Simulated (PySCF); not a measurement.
Working out the ionisation energy of Rn²⁺

Rn²⁺ [Xe] 4f14 5d10 6s2 6p4 (3P) → Rn³⁺ [Xe] 4f14 5d10 6s2 6p3 (4S). All numbers are calculated (PySCF 2.14, scalar relativity through the core potential, in aug-cc-pwCVDZ-PP with ECP60MDF (6s5p4d1f, 48 functions)). Frozen: nothing. Energies in hartree (1 hartree = 27.21139 eV):

```json
{"part": "UHF", "Rn²⁺ (lower)": "-286.445824", "Rn³⁺ (upper)": "-285.437419"}
{"part": "CCSD correlation", "Rn²⁺ (lower)": "-0.470534", "Rn³⁺ (upper)": "-0.450697"}
{"part": "(T)", "Rn²⁺ (lower)": "-0.005964", "Rn³⁺ (upper)": "-0.005298"}
```

Question: What does Hartree-Fock give?

Answer: (-285.437419) − (-286.445824) = 1.008405 hartree = 27.440 eV.

Question: What do CCSD and CCSD(T) give?

Answer: The CCSD correlation energies differ by 0.019837 hartree = 0.540 eV and the triples by 0.000666 hartree = 0.018 eV, so CCSD gives 27.980 eV and CCSD(T) 27.998 eV.

Reference: 29.4 ± 1 eV (semi-empirical (NIST evaluation); NIST Atomic Spectra Database, ionization energies), between the lowest levels; spin-orbit coupling is absent from the calculation.

A double-zeta basis recovers only part of the correlation energy.

What remains against the reference includes basis incompleteness and higher excitations.
